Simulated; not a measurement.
Consider the ligand exchange at the In–O bond: `C[O][In]([CH3])[Cl]` + `CCO` → `CC[O][In]([CH3])[Cl]` + CH₃OH.

Program: an electronic-structure code. Geometries: PBE0-D4/def2-TZVP. ΔE: electronic, gas phase. CCSD(T)/CBS adds triple-zeta CCSD(T) − MP2 to the extrapolated MP2 energy (def2 sets, frozen cores). This one scheme is used for every species. DFT in def2-TZVPP. def2 core potentials past Kr. For In outer-core shells are correlated without core-valence functions, which leaves a few kJ/mol of doubt a bond. One conformer a species, not always the lowest.

`C[O][In]([CH3])[Cl]`:

Z-matrix (Å, degrees):
```
C
O 1 1.405
H 1 1.097 2 109.9
H 1 1.097 2 109.8 3 -118.5
H 1 1.097 2 113.5 3 120.8
In 2 1.969 1 124.4 3 -119.7
Cl 6 2.343 2 109.8 1 -0.3
C 6 2.121 2 126.2 1 179.8
H 8 1.089 6 109.0 2 123.7
H 8 1.090 6 108.9 2 -117.4
H 8 1.089 6 109.8 2 3.0
```

`CCO`:

Cartesian coordinates in Å:
```
C -0.771 -0.474 -0.118
C 0.424 0.438 -0.288
O 1.008 0.813 0.943
H -1.226 -0.703 -1.086
H -1.525 -0.006 0.517
H -0.479 -1.424 0.341
H 0.121 1.374 -0.764
H 1.169 -0.032 -0.946
H 1.280 0.014 1.402
```

`CC[O][In]([CH3])[Cl]`:

```xyz
14

C    -0.286   -2.165   -0.962
C    -0.082   -0.822   -1.630
O     0.654    0.067   -0.821
In   -0.154    1.081    0.665
C     0.863    2.323    2.052
Cl   -2.480    0.784    0.666
H     0.674   -2.598   -0.673
H    -0.792   -2.862   -1.636
H    -0.907   -2.061   -0.066
H    -1.058   -0.401   -1.909
H     0.487   -0.954   -2.558
H     0.655    1.970    3.062
H     1.933    2.294    1.859
H     0.493    3.343    1.950
```

CH₃OH:

Z-matrix (Å, degrees):
```
C
O 1 1.409
H 1 1.097 2 112.4
H 1 1.090 2 107.0 3 -118.5
H 1 1.097 2 112.4 3 123.0
H 2 0.959 1 108.5 3 -61.6
```

```csv
level,ΔE (kcal/mol)
B2PLYP,-0.4
PBE,-0.1
SCS-MP2/def2-TZVPP,-1.0
CCSD/CBS(def2),-0.9
```

What does CCSD(T)/CBS give? (Estimate.)

Computed: -1.1 kcal/mol. The listed levels differ from it by 0.7, 1.0, 0.1, 0.2 kcal/mol.

Largest T1 diagnostic among the species: 0.014.

In def2-TZVPP, CCSD(T) changes the Hartree–Fock value by −1.2 kcal/mol (the triples alone add −0.2 kcal/mol) and MP2 changes it by −1.3 kcal/mol. The D4 term adds −1.0 kcal/mol with B3LYP and −0.6 kcal/mol with PBE0; it sums over pairs of atoms, weighted by their polarisabilities, and B3LYP, whose exchange is more repulsive, gets the larger term.

B3LYP here is the variant with VWN-RPA as its local correlation; programs differ in this.

CCSD(T)/CBS has its own doubt, a few kJ/mol and more with outer-core shells, so smaller differences from it don't rank the levels.

Wall times of runs on species here (6 to 14 atoms): PBE0-D4/def2-TZVPP single point (4 runs), 1.2 to 3.3 s each on 2 to 4 threads, plus one NVIDIA H100 GPU for one of the runs; CCSD(T)/def2-TZVPP single point (4 runs), 6.5 s to 5.1 min each on 2 to 4 threads, plus one NVIDIA H100 GPU for one of the runs; PBE0-D4/def2-TZVP relaxation (4 runs), 6 s to 2.4 min each on 2 to 4 threads, plus one NVIDIA H100 GPU for one of the runs; PBE0-D4/def2-TZVP vibrational analysis (2 runs), 29 to 63 s each on 2 threads. They ran on AMD EPYC 7R13 or Arm Neoverse V2 (where recorded). Some hosts and some GPUs were shared, and the program was a development build.
